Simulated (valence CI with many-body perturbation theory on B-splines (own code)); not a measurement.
Lv66+: calculated level list

Level of theory: configuration interaction combined with many-body perturbation theory (CI+MBPT): four valence electrons over a frozen Dirac-Fock core [Kr] 4d10, radial functions for each j: 8 s, 8 p, 9 d, 9 f, 6 g, 3 h, 2 i, with the one-electron correlation potential Σ1 (screened to all orders), the two-electron term Σ2, the three-electron term Σ3, Breit, model QED; selected single and double excitations, second order for the rest (own B-spline code, finite nucleus).

The last digits are not significant, and no measured levels were compared; by estimate large intervals hold to a few tenths of a per cent, small ones and those within an open d or f shell to about a per cent. Only levels of the ground parity were solved; by the run's estimate the other parity begins above the list, which can be wrong where configurations are misplaced. The start configuration was taken from a lighter ion of the sequence.

Levels 46 to 62 of 62, with energies above the lowest level, (4f5/2^4) J=4. "Leading %" is the weight of the configuration and term that name the level; weights of strongly mixed levels are sums over their largest components and can fall short. In the jj column 3d3/2^4 stands for four electrons in 3d with j = 3/2. Lifetimes count E1, E2, E3, M1 and M2 decay at the calculated energies, and are blank where another channel may lead or the interval is too uncertain; long ones can be off by a factor of two.

```
No.  Configuration  Term  J  E (cm⁻¹)  Leading %               Leading jj  Lifetime  Second component
 46            4f⁴    ⁵D  2    991060         57   4f5/2^2 4f7/2^2 (98 %)    447 ns       14 % 4f⁴ ¹D
 47            4f⁴    ³H  5    997890         30   4f5/2^2 4f7/2^2 (95 %)    977 ns       21 % 4f⁴ ³G
 48            4f⁴    ³F  3    998470         46   4f5/2^2 4f7/2^2 (97 %)    788 ns       24 % 4f⁴ ³G
 49            4f⁴    ³G  4    999140         50   4f5/2^2 4f7/2^2 (99 %)   1.22 μs       27 % 4f⁴ ³H
 50            4f⁴    ¹L  8   1004300         54  4f5/2^2 4f7/2^2 (100 %)                 43 % 4f⁴ ³K
 51            4f⁴    ³G  3   1008100         34   4f5/2^2 4f7/2^2 (97 %)                 20 % 4f⁴ ¹F
 52            4f⁴    ³K  7   1021900         52  4f5/2^2 4f7/2^2 (100 %)   1.35 μs       44 % 4f⁴ ³I
 53            4f⁴    ⁵D  0   1022600         58   4f5/2^2 4f7/2^2 (98 %)    304 ns       30 % 4f⁴ ¹S
 54            4f⁴    ³H  5   1052300         40   4f5/2^2 4f7/2^2 (97 %)   1.07 μs       28 % 4f⁴ ³I
 55            4f⁴    ¹I  6   1058600         51   4f5/2^2 4f7/2^2 (98 %)                 28 % 4f⁴ ³I
 56            4f⁴    ³G  3   1061800         44   4f5/2^2 4f7/2^2 (98 %)    667 ns       26 % 4f⁴ ³D
 57            4f⁴    ³G  4   1071100         29   4f5/2^2 4f7/2^2 (97 %)   1.32 μs       27 % 4f⁴ ³F
 58            4f⁴    ³P  2   1072300         32   4f5/2^2 4f7/2^2 (96 %)                 28 % 4f⁴ ³F
 59            4f⁴    ³P  1   1094500         44   4f5/2^2 4f7/2^2 (97 %)    602 ns       42 % 4f⁴ ³D
 60            4f⁴    ³H  4   1137100         49   4f5/2^2 4f7/2^2 (95 %)    659 ns       19 % 4f⁴ ¹G
 61            4f⁴    ³F  2   1152300         55   4f5/2^2 4f7/2^2 (96 %)    488 ns       31 % 4f⁴ ³P
 62            4f⁴    ³H  6   1168100         69   4f5/2^2 4f7/2^2 (97 %)   1.31 μs       19 % 4f⁴ ¹I
```

Where two levels of one J and parity lie close, their mixing, g and order are uncertain.

Cost: a run of the calculation behind this needed 4.7 min on one thread of Intel Xeon Platinum 8375C (Ice Lake). The host was shared, so the time is rough.
